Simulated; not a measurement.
All-electron atom: Yb+ in [Xe] 4f12 5d1 6s2 (not the ground configuration). Method: Dirac Kohn-Sham, PBE, spin-unpolarised, spherical densities, finite nucleus; open shells are shared between the two j in proportion to 2j + 1; Fermi nuclear charge, rms radius 5.3108 fm; computed with a radial shooting solver on a logarithmic mesh with Libxc functionals.

Normalised radial functions P(r) = r R(r) (large component), r in bohr:

```
   r/bohr * 4f5/2, o 6s1/2, + 5d3/2 (the largest magnitude, 1.21, reaches the edge; | marks zero, & curves that meet)
 0.001792                             &o
 0.002086                             &o
 0.002428                             &o
 0.002827                             &o
 0.003291                             &o
 0.003831                             &o
  0.00446                             &o
 0.005192                             &o
 0.006045                             &o
 0.007037                             &o
 0.008127                             &o
 0.009461                             &o
  0.01101                             &o
  0.01282                             &o
  0.01493                             &o
  0.01738                             &o
  0.02023                             &
  0.02355                             &
  0.02742                             &+
  0.03192                            o*+
  0.03716                            o*+
  0.04326                           o *+
  0.05036                           o * +
  0.05863                           o |*+
  0.06825                           o |* +
  0.07945                            o| * +
   0.0925                             o * +
   0.1077                             |o *+
   0.1254                             | o  &
   0.1459                             |  o+  *
   0.1699                             |  &      *
   0.1978                             | &          *
   0.2303                             +o              *
   0.2681                          + o|                  *
   0.3121                        + o  |                      *
   0.3633                       + o   |                        *
   0.4229                      +  o   |                          *
   0.4923                       +   o |                          *
   0.5732                         +   o                         *
   0.6673                            +|   o                   *
   0.7768                             |  +  o              *
   0.9043                             |      o+         *
    1.044                             |     o    +   *
    1.216                             |   o      *  +
    1.415                             o        *      +
    1.648                        o    |     *         +
    1.918                    o        |   *           +
    2.233                o            |  *          +
      2.6               o             | *         +
    3.027               o             |*        +
    3.523                o            *      +
    4.102                   o         *    +
    4.775                      o      *  +
    5.559                         o   * +
    6.472                           o *+
    7.534                            o&
    8.771                             &
    10.21                             &
```

4f5/2: eigenvalue -26.738 eV, 0 radial nodes, <r> = 0.698 bohr, 90 % of the charge inside 1.18 bohr. 6s1/2: eigenvalue -11.559 eV, 5 radial nodes at r = 0.0236, 0.0939, 0.243, 0.562, 1.40 bohr, <r> = 3.19 bohr, 90 % of the charge inside 4.62 bohr. 5d3/2: eigenvalue -11.200 eV, 2 radial nodes at r = 0.226, 0.683 bohr, <r> = 2.15 bohr, 90 % of the charge inside 3.39 bohr.

Timing: the calculation behind this took 0.24 s on one thread (processor not recorded).
